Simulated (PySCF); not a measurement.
Highest harmonic wavenumber (cm⁻¹) of eight silicon and germanium compounds: PBE-D3(BJ) beside PBE0-D3(BJ), computed with PySCF for isolated molecules in the bases named; differences from unrounded values. The eight are the first of their class met in an unordered collection, after screening for sound electronic states; none was chosen by its value. Each level has its own optimised geometry.

| molecule | basis | PBE0-D3(BJ) | PBE-D3(BJ) | difference |
|---|---|---|---|---|
| C2H6F2Si, SMILES F[C@@H]([SiH2]F)C | def2-SVP | 3160 | 3068 | -92 |
| CH₄F₂SeSi, SMILES [Si]([SeH])(F)(F)C | def2-SVP | 3184 | ? | ? |
| C2H8O2Si, SMILES C[C@H](O)[SiH2]O | def2-SVP | 3851 | 3666 | -185 |
| Si(F)2(NH2)2 (F₂H₄N₂Si), SMILES N[Si](N)(F)F | def2-SVP | 3742 | 3618 | -124 |
| C₃H₇NSi, SMILES C#CCN[SiH3] | def2-SVP | 3623 | ? | ? |
| 2,5-dihydro-1H-silole (C₄H₈Si), SMILES C1C[SiH2]CC=1 | def2-SVP | 3193 | 3098 | -95 |
| C2H14Si4, SMILES C([SiH2][SiH2]C[SiH3])[SiH3] | def2-SVP | 3138 | 3051 | -87 |
| CH3Cl2NSi2, SMILES Cl[Si]1([SiH2]C=N1)Cl | def2-SVP | 3062 | ? | ? |

Task: What belongs in the gaps? (Estimate from the structure and the level; the computed values follow.)

Result: 
- CH₄F₂SeSi, SMILES [Si]([SeH])(F)(F)C, PBE-D3(BJ): 3096
- CH₄F₂SeSi, SMILES [Si]([SeH])(F)(F)C, difference: -87
- CH3Cl2NSi2, SMILES Cl[Si]1([SiH2]C=N1)Cl, PBE-D3(BJ): 2954
- CH3Cl2NSi2, SMILES Cl[Si]1([SiH2]C=N1)Cl, difference: -108
- C₃H₇NSi, SMILES C#CCN[SiH3], PBE-D3(BJ): 3492
- C₃H₇NSi, SMILES C#CCN[SiH3], difference: -130

PBE-D3(BJ) lies below PBE0-D3(BJ) in 8 and above it in 0 of the eight; the mean signed difference is -114 and the largest -185 cm⁻¹.
